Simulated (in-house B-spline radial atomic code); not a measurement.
Cf⁺: [Rn] 5f9 7s2 (with a hole in an inner shell)

Computed with a B-spline radial code for spherical atoms: Dirac-Kohn-Sham B3LYP, spherical fractional occupations, Fermi nucleus of rms radius 5.84348 fm.

Effective charges: Z_r = [3n² - l(l+1)]/(2<r>) from the radius, Z_e = n√(-2ε) from the energy, and Slater's rules. Values are occupation-weighted means over j. An effective charge above Z reflects the relativistic contraction of the inner shells.

```
shell  electrons   ε (eV)  <r> (bohr)     Z_r    Z_e  Slater
   1s          2  -135290      0.0124  120.94  99.72   97.70
   2s          2   -25946     0.05116  117.27  87.34   93.85
   2p          6   -21589      0.0484  103.31  79.67   93.85
   3s          2  -6708.1      0.1336  101.05  66.61   86.75
   3p          6  -5491.1      0.1382   90.47  60.27   86.75
   3d         10  -4314.5      0.1278   82.14  53.42   76.85
   4s          2  -1789.5      0.2887   83.13  45.87   70.25
   4p          6  -1385.1      0.3111   73.93  40.36   70.25
   4d         10  -949.02      0.3247   64.68  33.41   58.85
   4f         14  -534.76       0.316   56.96  25.08   47.45
   5s          2  -421.22      0.5906   63.50  27.82   40.35
   5p          6  -289.82      0.6626   55.09  23.08   40.35
   5d         10  -143.41      0.7736   44.60  16.23   26.85
   6s          2   -70.37       1.295   41.70  13.65   12.60
   6p          6  -38.043       1.605   33.01  10.03   12.60
   5f          9  -16.445       1.145   27.51   5.50   17.20
   7s          2  -11.376       3.403   21.60   6.40    3.85
```

The least bound orbital is 7s1/2 at -11.38 eV, and it is also the most diffuse (<r> = 3.403 bohr). The part-filled 5f shell lies below the filled 7s shell in orbital energy.

Spin-orbit splittings of the orbital energies (j = l + 1/2 above j = l - 1/2 when positive): 2p 5267 eV, 3p 1236 eV, 3d 240.8 eV, 4p 333.2 eV, 4d 59.89 eV, 4f 16.37 eV, 5p 84.79 eV, 5d 12.72 eV, 6p 14 eV, 5f 1.723 eV.

For the 1s electron the small component carries 14.8 % of the norm, the zero-frequency Breit interaction raises the level by 639.6 eV, self-energy by 455.6 eV, and vacuum polarisation lowers it by 125.3 eV.

Caution: exact exchange at fractional occupations of open shells leaves self-interaction of up to several eV.

The calculation behind this took 1.7 s of wall time on one thread (processor not recorded).
